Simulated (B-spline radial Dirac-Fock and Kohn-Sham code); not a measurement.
Model: Dirac-Fock energy differences between relaxed states, corrected for Breit and QED terms. Program: a radial finite-basis atomic code. Free neutral atoms.

Question: Order these X-ray lines by photon energy, lowest first.
A. Cf Kβ1
B. Po Kα1
C. At Kα1
D. Os Kβ2'
E. Am Kβ1
F. Ho Kβ1

Answer: F (53869.5 eV), D (73392.3 eV), B (79284.7 eV), C (81512.1 eV), E (120261.0 eV), A (129809.3 eV).

Values without a named source are computed, but for edge energies of neutral atoms, which are taken from tables.
